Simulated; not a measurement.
Values are calculated unless marked as measured or tabulated.
The cadmium ion Cd+, configuration [Kr] 4d10 5s1.

Code: a radial shooting solver on a logarithmic mesh with Libxc functionals. Model: scalar-relativistic Kohn-Sham, exchange-only PBE, spin-polarised, spherical densities, point nucleus; open shells are filled with parallel spins first (spin-orbit coupling, left out, can overturn this in heavy ions).

Energy parts (eV):
part                   energy
total             -152161.197
kinetic            158401.760
electron-nucleus  -367619.062
Hartree             61179.981
exchange            -4123.876

Orbitals (lengths in bohr, moments of r in powers of bohr; r(90%) holds 90 % of the orbital's charge):
orbital,occ.,eigenvalue (eV),<r>,r(90%),<r^2>
1s up,1,-26534.88,0.03040,0.0546,0.001250
1s down,1,-26534.85,0.03040,0.0546,0.001250
2s up,1,-3945.883,0.1317,0.203,0.02043
2s down,1,-3945.884,0.1317,0.203,0.02043
2p up,3,-3541.469,0.1149,0.187,0.01611
2p down,3,-3541.465,0.1149,0.187,0.01611
3s up,1,-741.4223,0.3584,0.528,0.1469
3s down,1,-741.4038,0.3584,0.528,0.1469
3p up,3,-608.7904,0.3572,0.537,0.1481
3p down,3,-608.7724,0.3572,0.537,0.1481
3d up,5,-401.2112,0.3348,0.529,0.1334
3d down,5,-401.2001,0.3348,0.529,0.1333
4s up,1,-113.5622,0.8793,1.28,0.8763
4s down,1,-113.5447,0.8789,1.28,0.8752
4p up,3,-74.6360,0.9609,1.42,1.059
4p down,3,-74.5900,0.9595,1.42,1.055
4d up,5,-19.4911,1.287,2.06,2.014
4d down,5,-19.2155,1.271,2.02,1.957
5s up,1,-12.9064,2.690,4.00,8.250
5s down,0,-11.8469,2.691,4.01,8.266

The highest occupied level is 5s up at -12.906 eV. For comparison, the ionisation energy in NIST's Atomic Spectra Database is 16.908 eV (measured). In exact Kohn-Sham theory the highest level is minus the ionisation energy, but local and semilocal functionals leave it too shallow, through self-interaction and a potential that decays too fast; potentials with the right tail come closer. The density falls to 0.001 e/bohr^3 at r = 3.90 bohr. Spin moment in Bohr magnetons: 1. Summed over all electrons, <r^2> = 38.85 bohr^2, which gives a Langevin (diamagnetic) susceptibility term of -30.8 x 10^-6 cm^3/mol.

Cost: the run behind this needed 0.29 s of wall time on one thread of Arm Neoverse N1. The host was shared with other jobs, which can slow a run.
